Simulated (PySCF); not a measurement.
Geometries of 2 isomers of C4H5BF2, from PBE0-D3(BJ)/def2-SVP geometry optimisation, gas phase (PySCF). One conformer each, no zero-point energy, no frequencies.

Task: Which isomer lies lower at this level?
A.
```xyz
12
angstrom
C     -2.133    0.706   -0.304
C     -0.915    0.517    0.225
C     -0.061   -0.590   -0.164
C      1.175   -0.868    0.314
B      1.942   -0.081    1.395
F      1.464    0.994    2.009
F      3.151   -0.465    1.770
H     -2.764    1.545   -0.001
H     -2.537    0.023   -1.058
H     -0.534    1.213    0.977
H     -0.485   -1.252   -0.931
H      1.680   -1.747   -0.101
```
B.
```xyz
12
angstrom
C      2.487    0.796    0.151
C      1.189    0.140    0.173
C      0.105   -0.399    0.190
C     -1.216   -1.004    0.207
B     -2.413    0.002    0.059
F     -3.652   -0.453    0.068
F     -2.257    1.299   -0.082
H      2.913    0.867    1.164
H      2.407    1.818   -0.250
H      3.204    0.244   -0.476
H     -1.326   -1.753   -0.599
H     -1.385   -1.576    1.139
```

Result: A. That is `C=C/C=C\B(F)F`, 13.8 kcal/mol below the other.

| SMILES | atoms numbered as above | E (Eh) | relative (kcal/mol) | relative (kJ/mol) | dipole (D) |
| --- | --- | --- | --- | --- | --- |
| C=C/C=C\B(F)F | [CH2:1]=[CH:2]/[CH:3]=[CH:4]\[B:5]([F:6])[F:7] | -379.37339 | 0.0 | 0.0 | 2.36 |
| CC#CCB(F)F | [CH3:1][C:2]#[C:3][CH2:4][B:5]([F:6])[F:7] | -379.35144 | 13.8 | 57.6 | 1.43 |

As drawn, the lower has a C=C bond outside aromatic rings, which the higher lacks; the higher has a C≡C bond, which the lower lacks.

Cost: of two timed runs behind this (PBE0-D3(BJ)/def2-SVP geometry optimisation; inputs of 12 atoms), the shorter needed 36 s of wall time and the longer 44 s, on one thread of Arm Neoverse V2 (where recorded). Some hosts were shared, so the times are rough.
